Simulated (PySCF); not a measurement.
**Spin–orbit doublets of 2p levels**

Compound: C3H7F3Si2.
Geometry (PBE0-D3(BJ)/def2-SVP, Å), atoms numbered from 1 in this order:
```
atom  x, y, z in Å
F1     2.6306    0.4506   -1.4127
C2     2.0015    0.3516   -0.2316
F3     2.9097   -0.0512    0.6701
F4     1.6279    1.5981    0.1198
Si5    0.4639   -0.8153   -0.2940
C6    -0.9048    0.0487   -1.2693
Si7   -1.6567    0.5578    0.4131
C8    -0.4734   -0.6272    1.3364
H9     0.9440   -2.1601   -0.7270
H10   -0.5982    0.8411   -1.9672
H11   -1.5536   -0.6595   -1.8099
H12   -3.1068    0.2278    0.5659
H13   -1.4301    1.9929    0.7493
H14    0.0970   -0.2258    2.1867
H15   -0.9757   -1.5525    1.6616
```

Computed, not measured: PySCF, delta-SCF UKS SCAN, pcX-2 on the ionised atom, pcseg-1 elsewhere, spin-free X2C. Vertical ΔSCF values, vacuum level as zero. Spin–orbit and ligand-field terms were added within each 2p shell after the spin-free SCF. The splitting includes the ligand field, and 2p3/2 is the mean of two sublevels.

Q: Give the 2p3/2 and 2p1/2 binding energies and the splitting.

A: 
| atom | environment | 2p3/2 (eV) | 2p1/2 (eV) | splitting (eV) | mean of the shell (eV) |
| --- | --- | --- | --- | --- | --- |
| Si5 | SiH silicon | 107.03 | 107.65 | 0.62 | 107.23 |
| Si7 | SiH2 silicon | 106.81 | 107.43 | 0.62 | 107.01 |

Q: What are the 1s binding energies of the same atoms?

A: Si5 1846.80 eV; Si7 1846.59 eV.

Q: Which Kα1 and Kα2 emission energies and wavelengths follow?

A: The photon carries the difference of the 1s-hole and 2p-hole states, both at the ground state's geometry; λ = 12398.42 eV Å/E.

```
atom  Kα1 (eV)  Kα2 (eV)  λ(Kα1) (Å)  λ(Kα2) (Å)
 Si5   1739.77   1739.15      7.1265      7.1290
 Si7   1739.78   1739.16      7.1264      7.1290
```

Over the 2 silicon sites the 1s value ranges over 0.21 eV, 2p3/2 over 0.22 eV and Kα1, their difference, over 0.01 eV.

Q: And the 1s levels of the other atoms?

A: C6/C8 (sp3 carbon bound to silicon) 289.92 eV; C2 (CF3 carbon) 297.17 eV; F1/F3/F4 (fluorine of a CF3 group) 693.56 eV.

One atom of each set of topologically equivalent atoms was ionised and stands for the set; in this conformer not all members are related by symmetry, and their own values weren't computed. One conformer (not necessarily the lowest) at the PBE0-D3(BJ)/def2-SVP geometry, without solvent, vibrations or thermal averaging.

Timing: the PySCF run behind this (15 atoms in its input) took 61 s on one thread of Arm Neoverse V2, with a peak memory of 0.78 GiB. The host was shared with other jobs.
